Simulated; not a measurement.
Input (CCSD(T)/aug-cc-pVDZ):

Input:
```yaml
crystal:
  periodic: [false, false, false]
  atoms:
    - {symbol: F, position_ang: [0.49065338, 0.33242826, -1.27118149]}
    - {symbol: H, position_ang: [0.09685260, 0.12889191, -0.43710122]}
    - {symbol: O, position_ang: [-0.50155706, -0.26962010, 1.09288252]}
    - {symbol: H, position_ang: [-0.39575297, -1.19933885, 1.32351234]}
    - {symbol: H, position_ang: [-0.10452356, 0.23555345, 1.81116217]}
basis:
  gaussian:
    orbitals: aug-cc-pVDZ
magnetization: {spin_polarized: true, initial_magnetization: 2}
correlation: {method: ccsd_t, electrons: outside_noble_gas}
```

End of the output:

```
cycle   2  -11.41320162 eV  change   -3.1e-2 eV  update   8.1e-3
cycle   3  -11.41535472 eV  change   -2.2e-3 eV  update   4.7e-3
cycle   4  -11.41749926 eV  change   -2.1e-3 eV  update   1.7e-3
cycle   5  -11.41772489 eV  change   -2.3e-4 eV  update   9.9e-4
cycle   6  -11.41795436 eV  change   -2.3e-4 eV  update   6.3e-4
cycle   7  -11.41817088 eV  change   -2.2e-4 eV  update   4.8e-4
cycle   8  -11.41824187 eV  change   -7.1e-5 eV  update   2.8e-4
cycle   9  -11.41826043 eV  change   -1.9e-5 eV  update   1.6e-4
cycle  10  -11.41825102 eV  change    9.4e-6 eV  update   1.1e-4
cycle  11  -11.41825036 eV  change    6.7e-7 eV  update   7.5e-5
cycle  12  -11.41823454 eV  change    1.6e-5 eV  update   5.6e-5
cycle  13  -11.41824535 eV  change   -1.1e-5 eV  update   2.9e-5
cycle  14  -11.41824278 eV  change    2.6e-6 eV  update   1.7e-5
perturbative correction -0.24673074 eV, -0.0090671874 hartree
Total energy: -4796.39269034 eV, -176.2641802583 hartree
```

This state (charge 0, triplet) is run at the relaxed geometry of the species with charge 0 and multiplicity 1, and is a spin state other than that species' own.
